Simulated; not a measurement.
A geometry optimisation was started from the structure below. C2H8Cl2Si2 (intended: SMILES [SiH3]C([SiH3])C(Cl)Cl), torsions set: Si1-C2-C4-Cl5 = -120 deg, H7-Si1-C2-Si3 = -60 deg, Si1-C2-Si3-H11 = 0 deg.

```xyz
14

Si    -0.6552     1.5888    -0.1274
C     -0.2903    -0.2382    -0.3667
Si     1.5603    -0.4564    -0.6451
C     -0.8509    -1.0855     0.7938
Cl     0.4537    -1.9732     1.6287
Cl    -1.7631    -0.1238     1.9971
H      0.0828     2.0967     1.0386
H     -2.0979     1.7756     0.0860
H     -0.2410     2.3323    -1.3266
H     -0.8023    -0.5443    -1.3033
H      2.2171     0.8584    -0.6000
H      2.1295    -1.3137     0.4053
H      1.8002    -1.0666    -1.9608
H     -1.5428    -1.8501     0.3804
```
Charge 0, spin multiplicity 1.

Level of theory: PBE0/def2-TZVP, restricted.

After 21 energy evaluations the energy has fallen by 0.85 eV and the intended bonds are there. The end point (C1): minimum. The set torsions now read 180, -44, -34°.

Final geometry:
```xyz
14

Si    -0.7556     1.5835    -0.1795
C     -0.2264    -0.2298    -0.3429
Si     1.6661    -0.3443    -0.4161
C     -0.9027    -1.1145     0.6773
Cl    -0.4062    -2.8251     0.5244
Cl    -0.6093    -0.5511     2.3421
H      0.0755     2.3035     0.8163
H     -2.1875     1.6593     0.2175
H     -0.5828     2.2232    -1.5095
H     -0.5822    -0.5546    -1.3300
H      2.1396     0.8672    -1.1398
H      2.2486    -0.3520     0.9466
H      2.1076    -1.5437    -1.1697
H     -1.9846    -1.1216     0.5633
```

Bonds are judged by distance (1.2 times the sum of covalent radii, 1.32 for bridging hydrogen, 1.5 where pieces are held stiffly; atoms across a flat four-ring of two O, N, S or halogen bridges, and doubly bridged s-block atoms, are not joined).
